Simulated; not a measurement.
Neutral livermorium, configuration [Rn] 5f14 6d10 7s2 7p3 7d1 (a chosen configuration; the ground configuration is not known). All-electron calculation, Dirac Kohn-Sham, PBE, spin-unpolarised, spherical densities, finite nucleus; open shells are shared between the two j in proportion to 2j + 1; Fermi nuclear charge, rms radius 6.12 fm (estimated from 0.836 A^(1/3) + 0.57 fm). Program: a radial shooting solver on a logarithmic mesh with Libxc functionals.

Normalised radial functions P(r) = r R(r) (large component), r in bohr:

```
   r/bohr * 7d5/2 (the largest magnitude, 0.338, reaches the edge; | marks zero)
0.0007346                             *
 0.001045                             *
 0.001497                             *
 0.002129                             *
 0.003027                             *
 0.004304                             *
  0.00612                             *
 0.008702                             *
  0.01247                             *
  0.01774                             *
  0.02522                             |*
  0.03586                             |*
  0.05099                             | *
   0.0725                             | *
   0.1031                             |*
   0.1478                           * |
   0.2101                          *  |
   0.2987                             *
   0.4248                             |   *
    0.604                             | *
   0.8588                        *    |
    1.231                     *       |
     1.75                            *|
    2.489                             |         *
    3.539                             |                  *
    5.032                             |                        *
    7.155                             |                          *
    10.26                             |                      *
    14.58                             |           *
    20.73                             |   *
    29.48                             |*
```

7d5/2: eigenvalue -0.651 eV, 4 radial nodes at r = 0.116, 0.290, 0.661, 1.82 bohr, <r> = 8.49 bohr, 90 % of the charge inside 13.4 bohr.

Run time: the calculation behind this needed 0.29 s of wall time on one thread (processor not recorded).
